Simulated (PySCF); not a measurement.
Rn⁺: excitation energy

Rn⁺ [Xe] 4f14 5d10 6s2 6p5 (2P) → Rn⁺ [Xe] 4f14 5d10 6s2 6p4 6d1 (high-spin determinant), as a difference of total energies. All numbers are calculated (PySCF 2.14, a scalar-relativistic core potential, in aug-cc-pwCVDZ-PP with ECP60MDF). Correlated levels: valence: 5s2 5p6 5d10 frozen. The calculations carry no spin-orbit coupling.

| method | excitation energy (eV) |
| --- | --- |
| UHF | 11.271 |
| MP2 (valence) | 11.813 |
| SCS-MP2 (valence) | 11.817 |
| CCSD (valence) | 11.690 |
| CCSD(T) (valence) | 11.632 |

Q: How much does correlation contribute at CCSD(T) (valence)?

A: 11.632 − (11.271) = 0.361 eV, measured against UHF.

Spin-orbit coupling is strong in these open shells (close to jj coupling). The scalar numbers leave it out and a first-order estimate fails, so it can dominate the gap to the real levels.

The promoted electron is Rydberg-like, and one or two diffuse shells describe it only roughly, which tends to raise the upper state.

The coupled-cluster amplitudes are large for the upper state (T1 above 0.03 or a double amplitude above 0.15), so a single reference is strained.

One determinant can mix LS terms or lose the atom's symmetry, so its energy needn't be that of a pure term.
